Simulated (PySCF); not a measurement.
## Vertical excitation energies

In(AsMe3)H3, C3H12AsIn.
SMILES: `[H][In]([H])([H])<-[As](C)(C)C`

Computed with TDDFT CAM-B3LYP/def2-SVPD, vertical, gas phase, core orbitals frozen in the response, def2 core potentials past Kr (PySCF). Isolated species at its PBE0-D3(BJ)/def2-SVP geometry, gas phase. Spin–orbit coupling is left out.

```csv
state,λ (nm),E (eV),f,"main configurations (H = HOMO, L = LUMO)"
S1,194.4,6.38,0.0005,H-1/H→L+1 (≥80%)
S2,194.3,6.38,0.0004,H-1/H→L+1 (≥80%)
S3,180.6,6.87,0.032,"H-2→L (57%), H-1/H→L (≥24%)"
S4,180.4,6.87,0.086,"H-1/H→L (≥61%), H-1/H→L+4 (≥10%)"
S5,180.4,6.87,0.063,"H-1/H→L (≥40%), H-2→L (25%)"
S6,177.4,6.99,0.055,"H-2→L+3 (46%), H-2→L+2 (24%)"
S7,177.1,7.00,0.062,"H-2→L+2 (49%), H-2→L+3 (25%)"
S8,174.7,7.10,0.084,"H-1/H→L+3 (≥32%), H-1/H→L+2 (≥31%), H-2→L+1 (16%)"
S9,174.1,7.12,0.258,"H-2→L+1 (43%), H-1/H→L+3 (≥12%), H-1/H→L+2 (≥11%)"
```

Triplets (Tamm–Dancoff): T1 5.96 eV, H-1/H→L+1 (≥71%), H-1/H→L+4 (≥11%); T2 5.96 eV, H-1/H→L+1 (≥71%), H-1/H→L+4 (≥11%); T3 6.10 eV, H-2→L+2 (58%), H-2→L+9 (14%); T4 6.11 eV, H-2→L+3 (60%), H-2→L+10 (14%).

The lowest singlet level (S1/S2) lies at 6.38 eV (194 nm, vacuum ultraviolet) and is very weak. The most intense listed level is S9 at 7.12 eV (174 nm, f = 0.258), 0.74 eV above S1. It is the last of those listed, so stronger ones may follow. S1/S2, S3/S4/S5 and S6/S7 lie within about 0.01 eV of each other in each set. Löwdin shares by element: HOMO (one of a set within 0.03 eV) hydrogen 52% or more, indium 41%; LUMO indium 32%, carbon 25% (atoms not listed hold the other 43%). The listed states span 0.74 eV, and the widest gap between neighbours is 0.49 eV (S2 to S3). Of the 9 states listed, 7 reach f = 0.01 and 2 stay under 0.0005. Orbital energies (eV): HOMO-3 -11.15, HOMO-2 -8.72, HOMO-1 -8.61, HOMO -8.61, LUMO 0.67, LUMO+1 0.95, LUMO+2 1.21. No computed singlet lies in the visible range (380 to 750 nm); the lowest, at 194 nm, stands 3.11 eV above its violet end (3.26 eV). Orbitals of the list HOMO-3 to LUMO+2 that lie within 0.01 eV of each other are written together with a slash and their weights summed (≥ marks a lower bound); for degenerate orbitals outside that list single weights are arbitrary. Only the lowest 10 singlets were computed, as vertical energies without vibronic structure. The highest level found (7.39 eV, f 0.143 so far) is left out, since the window may have cut off a degenerate partner.

The TDDFT CAM-B3LYP/def2-SVPD run behind this (17 atoms in its input) took 71 s of wall time on one thread of Arm Neoverse V1, with a peak memory of 1.2 GiB. The host was shared with other jobs.
